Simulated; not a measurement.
Isolated molecules relaxed with PBE0-D4/def2-TZVP; ΔE leaves out vibrations. CCSD(T)/CBS is the MP2 limit (def2-TZVPP, def2-QZVPP) plus CCSD(T) − MP2 in def2-TZVPP, frozen cores. DFT in def2-TZVPP. One conformer a species, not always the lowest.

Consider the cleavage of the B–Si bond: `B[SiH](C)Cl` + `B[SiH2]O` → `BO[SiH2]B` + `C[SiH2]Cl`.

`B[SiH](C)Cl`:

Z-matrix (Å, degrees):
```
Si
C 1 1.861
Cl 1 2.089 2 109.2
B 1 2.000 2 118.1 3 106.8
H 1 1.487 2 109.9 3 -116.7
H 2 1.094 1 110.0 3 -179.4
H 2 1.092 1 110.8 3 -59.7
H 2 1.092 1 110.9 3 61.1
H 4 1.195 1 121.3 2 158.2
H 4 1.196 1 120.1 2 -29.1
```

`B[SiH2]O`:

```xyz
8

B    -0.535   -1.181   -0.473
Si    0.518    0.476   -0.064
O    -0.260    1.638    0.821
H    -1.565   -1.470    0.066
H    -0.100   -1.965   -1.267
H     0.954    1.164   -1.307
H     1.750   -0.008    0.640
H    -0.761    1.347    1.583
```

`BO[SiH2]B`:

Z-matrix (Å, degrees):
```
Si
O 1 1.666
B 1 2.001 2 113.0
H 1 1.493 2 109.1 3 122.4
H 1 1.490 2 106.8 3 -120.6
B 2 1.345 1 132.3 3 -120.9
H 3 1.194 1 123.8 2 2.5
H 3 1.197 1 118.4 2 -177.7
H 6 1.205 2 120.1 1 -0.0
H 6 1.199 2 118.2 1 179.8
```

`C[SiH2]Cl`:

```xyz
8

C     0.739    0.687   -0.054
Si   -0.597   -0.581    0.183
Cl   -1.460   -1.025   -1.637
H     1.200    0.929    0.908
H     0.331    1.605   -0.480
H     1.516    0.311   -0.722
H    -1.675   -0.078    1.069
H    -0.055   -1.847    0.733
```

**Question.** Is it downhill or uphill in electronic energy at CCSD(T)/CBS, and by how much? (An estimate is asked.)

**Answer.** The program gave: Downhill: ΔE = -167.2 kJ/mol.

**Question.** What do these levels give: r2SCANh-D4, BHLYP-D4, PBE, BLYP, RPA@PBE/def2-TZVPP, CCSD(T)/def2-SVP? (Estimate.)

**Answer.** Computed: r2SCANh-D4 -166.3, BHLYP-D4 -175.7, PBE -157.8, BLYP -170.4, RPA@PBE/def2-TZVPP -169.1, CCSD(T)/def2-SVP -190.2 kJ/mol.

Largest T1 diagnostic among the species: 0.013.

Leaving LDA and LC-ωPBE aside and taking each functional with its dispersion term where it has one, the values, not all of them listed here, spread over 22.3 kJ/mol, from CAM-B3LYP-D4 to revPBE-D4. LDA lies −7.7 kJ/mol from PBE without D4. In def2-TZVPP, CCSD(T) changes the Hartree–Fock value by +13.3 kJ/mol (the triples alone add +0.8 kJ/mol) and MP2 changes it by +8.9 kJ/mol.

Wall-clock times of runs on species here (8 to 10 atoms): CCSD(T)/def2-SVP single point (4 runs), 1.2 to 3.7 s each; PBE-D4/def2-TZVPP single point (4 runs), 1.9 to 3.5 s each; BHLYP-D4/def2-TZVPP single point (4 runs), 1.9 to 4.3 s each; B3LYP-D4/def2-TZVPP single point (4 runs), 2.4 to 7 s each; PBE0-D4/def2-TZVP relaxation (4 runs), 17 to 86 s each; PBE0-D4/def2-TZVP vibrational analysis (4 runs), 49 s to 2.7 min each. They ran on 2 threads of Arm Neoverse V2 (where recorded). Some hosts were shared, so the times are rough. The program was a development build.
